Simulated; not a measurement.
Computed with frozen-core CCSD(T)/def2-TZVPP // PBE-D3(BJ)/def2-TZVP.

Input:
```yaml
crystal:
  periodic: [false, false, false]
  atoms:
    - { symbol: O, position_ang: [-1.874407, -0.459883, -0.09013] }
    - { symbol: In, position_ang: [0.058635, -0.770639, -0.66833] }
    - { symbol: O, position_ang: [1.384964, 0.54652, 0.171775] }
    - { symbol: H, position_ang: [-1.869986, 0.299343, 0.52479] }
    - { symbol: H, position_ang: [2.300794, 0.384659, -0.116523] }
basis:
  gaussian: { orbitals: def2-TZVPP }
correlation:
  method: ccsd_t
magnetization:
  spin_polarized: true
  initial_magnetization: 1
```

Output:

```
WARN dft: RAYON_NUM_THREADS=2 ignored (pool sized by the plan → 2); use --threads N
Functional definition: HF
1051 factors; integrals over basis functions are off by at most 4.7e-4 eV
mean field evaluation 1: about -9250.3178 eV, gradient 4.0e1 eV
mean field evaluation 2: about -9250.3226 eV, gradient 4.0e1 eV
mean field evaluation 4: about -9256.6441 eV, gradient 2.5e0 eV
mean field evaluation 8: about -9256.7804 eV, gradient 2.6e-1 eV
mean field evaluation 16: about -9252.5749 eV, gradient 3.5e1 eV
mean field evaluation 32: about -9253.6771 eV, gradient 3.3e0 eV
mean field evaluation 64: about -9254.3845 eV, gradient 3.5e-2 eV
mean field evaluation 96: about -9253.3202 eV, gradient 3.4e-2 eV
mean field evaluation 128: about -9252.4305 eV, gradient 1.7e-2 eV
mean field evaluation 160: about -9252.9139 eV, gradient 3.1e-3 eV
mean field -9256.78246598 eV, -340.1804811522 hartree, gradient 2.4e-6 eV, S^2 0.764146; 4 other end points of the search recorded, 0 dependent functions left out
determinant -9256.78246598 eV, -340.1804811522 hartree, with singles and doubles -9277.36650122 eV, -340.9369304951 hartree
determinant -9254.38438535 eV, -340.0923533146 hartree, with singles and doubles -9274.45293718 eV, -340.8298589914 hartree
determinant -9254.31052845 eV, -340.0896391236 hartree, with singles and doubles -9274.38182578 eV, -340.8272456957 hartree
determinant -9253.32024339 eV, -340.0532468189 hartree, with singles and doubles -9274.28440078 eV, -340.8236653928 hartree
6 core orbitals not correlated
reference -9256.78246598 eV, -340.1804811522 hartree; 14, 13 occupied and 120, 121 virtual orbitals, 1051 factors
second order -20.68574324 eV of doubles, -0.00000000 eV of singles
cycle   1  -20.50095568 eV  change    -1.3e0 eV  update   2.7e-2
cycle   2  -20.54139647 eV  change   -4.0e-2 eV  update   6.9e-3
cycle   3  -20.54086918 eV  change    5.3e-4 eV  update   3.9e-3
cycle   4  -20.54152603 eV  change   -6.6e-4 eV  update   1.6e-3
cycle   5  -20.54220791 eV  change   -6.8e-4 eV  update   8.4e-4
cycle   6  -20.54290699 eV  change   -7.0e-4 eV  update   3.9e-4
cycle   7  -20.54301493 eV  change   -1.1e-4 eV  update   1.8e-4
cycle   8  -20.54310910 eV  change   -9.4e-5 eV  update   7.4e-5
cycle   9  -20.54308707 eV  change    2.2e-5 eV  update   3.0e-5
cycle  10  -20.54307373 eV  change    1.3e-5 eV  update   1.4e-5
perturbative correction -0.74565164 eV, -0.0274021925 hartree
Total energy: -9278.07119135 eV, -340.9628273797 hartree
```

Cost: roughly 5 core-minutes.
